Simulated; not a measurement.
A nudged elastic band was laid between two geometries of C$_{4}$H$_{10}$Si (15 atoms, charge 0, multiplicity 1).

Level of theory: UKS PBE-D4/6-31G.

```
movable images  : 5
climbing image  : yes
spring          : 5.0 eV/Å²
optimiser       : quadratic models (default)
start path      : through a guess of the saddle point
force threshold : 0.03 eV/Å
iteration limit : 60
end points      : relaxed
```

Image 0:

```xyz
15
Properties=species:S:1:pos:R:3
C -0.999 -1.975 -0.292
C -0.292 -0.818 0.396
C 1.231 -0.632 0.152
Si 0.160 0.806 -0.541
C 0.135 2.509 0.331
H -2.096 -1.859 -0.254
H -0.709 -2.046 -1.356
H -0.739 -2.941 0.184
H -0.593 -0.674 1.444
H 1.862 -0.446 1.028
H 1.695 -1.317 -0.568
H -0.073 0.802 -2.032
H -0.838 3.008 0.192
H 0.929 3.164 -0.065
H 0.305 2.370 1.411
```

Image 6:

```xyz
15
Properties=species:S:1:pos:R:3
C -1.068 -0.866 -0.579
C -0.207 -1.485 0.582
C 1.197 -0.837 0.298
Si 0.281 0.531 -0.746
C -0.106 2.155 0.202
H -2.102 -0.591 -0.318
H -1.091 -1.516 -1.470
H -0.203 -2.590 0.608
H -0.590 -1.138 1.558
H 1.778 -0.542 1.185
H 1.828 -1.479 -0.340
H 0.815 0.867 -2.134
H -0.505 1.922 1.203
H -0.855 2.755 -0.341
H 0.806 2.763 0.322
```

(1) What changes between the two ends?

(2) Give the energies along the band, and the barrier.

(3) What is the geometry of the highest image?

Answers

(1) Bonds broken: C1–H8. Bonds formed: C1–Si4, C2–H8.

(2) The forces met the threshold. The highest image is number 3 of 0 to 6, 3.13 eV above the first end and 3.71 eV above the last; the last end lies 0.58 eV below the first. Neighbouring images differ by up to 2.9 eV, so the band resolves the path poorly. A vibrational analysis at the climbing image gives one clearly imaginary mode, 1244i cm⁻¹: a first-order saddle point. The orbitals stay closed-shell, which can raise the energy where a bond breaks towards radicals; this wasn't checked here. Limits of this set-up: no polarisation functions.

```json
{"image": "0", "path coordinate (Å)": "0.00", "energy (eV)": "0.00", "C1–H8 (Å)": "1.11", "C1–Si4 (Å)": "3.02", "C2–H8 (Å)": "2.18"}
{"image": "1", "path coordinate (Å)": "1.71", "energy (eV)": "0.30", "C1–H8 (Å)": "1.11", "C1–Si4 (Å)": "3.01", "C2–H8 (Å)": "2.21"}
{"image": "2", "path coordinate (Å)": "3.41", "energy (eV)": "0.81", "C1–H8 (Å)": "1.11", "C1–Si4 (Å)": "3.39", "C2–H8 (Å)": "2.13"}
{"image": "3", "path coordinate (Å)": "5.12", "energy (eV)": "3.13", "C1–H8 (Å)": "1.44", "C1–Si4 (Å)": "3.53", "C2–H8 (Å)": "1.26"}
{"image": "4", "path coordinate (Å)": "6.92", "energy (eV)": "0.25", "C1–H8 (Å)": "2.17", "C1–Si4 (Å)": "2.05", "C2–H8 (Å)": "1.10"}
{"image": "5", "path coordinate (Å)": "8.72", "energy (eV)": "-0.53", "C1–H8 (Å)": "2.26", "C1–Si4 (Å)": "1.95", "C2–H8 (Å)": "1.11"}
{"image": "6", "path coordinate (Å)": "10.52", "energy (eV)": "-0.58", "C1–H8 (Å)": "2.26", "C1–Si4 (Å)": "1.95", "C2–H8 (Å)": "1.11"}
```

(3) 
```xyz
15
Properties=species:S:1:pos:R:3:forces:R:3
C -1.314 -0.939 -0.036 0.00 0.00 0.00
C -0.034 -0.997 0.681 0.00 0.00 0.00
C 1.316 -0.843 0.127 0.00 -0.01 0.00
Si 1.511 1.133 -0.464 0.00 0.00 0.00
C -0.230 1.877 -0.026 -0.01 0.00 0.00
H -2.245 -0.832 0.521 0.00 0.00 0.00
H -1.345 -1.035 -1.124 0.00 0.00 0.00
H -0.612 -2.099 0.457 0.00 0.00 0.00
H -0.131 -0.818 1.761 0.00 0.00 0.00
H 2.097 -1.122 0.843 0.00 0.00 0.00
H 1.482 -1.343 -0.842 0.00 0.00 0.00
H 1.275 0.943 -2.001 0.00 0.00 0.00
H -1.025 1.138 -0.339 0.00 0.00 0.00
H -0.401 2.817 -0.580 0.00 0.00 0.00
H -0.365 2.070 1.052 0.00 0.00 0.00
```

Run time: 5.6 min on 2 threads of AMD EPYC 7B13 (Zen 3) (shared host), peak memory 0.2 GiB.
